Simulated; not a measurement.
Values are calculated unless marked as measured or tabulated.
Species: Tl. Configuration: [Xe] 4f14 5d10 6s1 6p1 7s1 (not the ground configuration). Code: a radial shooting solver on a logarithmic mesh with Libxc functionals. Model: Dirac Kohn-Sham, B86b exchange with PBE correlation, spin-unpolarised, spherical densities, point nucleus; open shells fill j = l - 1/2 first.

Unscreened Slater integrals over Kohn-Sham orbitals (eV). Large and small components are both included. Empty in this configuration: 6p3/2.

F0(7s1/2,7s1/2): 3.3761
F0(7s1/2,6p1/2): 4.1732
G1(7s1/2,6p1/2): 0.40083
F0(7s1/2,6s1/2): 4.2649
G0(7s1/2,6s1/2): 0.16396
F0(7s1/2,5d5/2): 4.3981
G2(7s1/2,5d5/2): 0.15530
F0(7s1/2,6p3/2): 4.1070
G1(7s1/2,6p3/2): 0.65705
F0(6p1/2,6p1/2): 8.1042
F0(6p1/2,6s1/2): 9.0006
G1(6p1/2,6s1/2): 5.7687
F0(6p1/2,5d5/2): 10.077
G3(6p1/2,5d5/2): 1.3144
F0(6p1/2,6p3/2): 7.5182
G2(6p1/2,6p3/2): 3.8414
F0(6s1/2,6s1/2): 10.332
F0(6s1/2,5d5/2): 12.248
G2(6s1/2,5d5/2): 2.8360
F0(6s1/2,6p3/2): 8.1930
G1(6s1/2,6p3/2): 4.5122
F0(5d5/2,5d5/2): 17.615
F2(5d5/2,5d5/2): 9.1018
F4(5d5/2,5d5/2): 6.0288
F0(5d5/2,6p3/2): 8.9337
F2(5d5/2,6p3/2): 2.5249
G1(5d5/2,6p3/2): 1.0370
G3(5d5/2,6p3/2): 0.83735
F0(6p3/2,6p3/2): 7.0552
F2(6p3/2,6p3/2): 3.7073

Timing: the calculation behind this needed 0.29 s of wall time on one thread (processor not recorded).
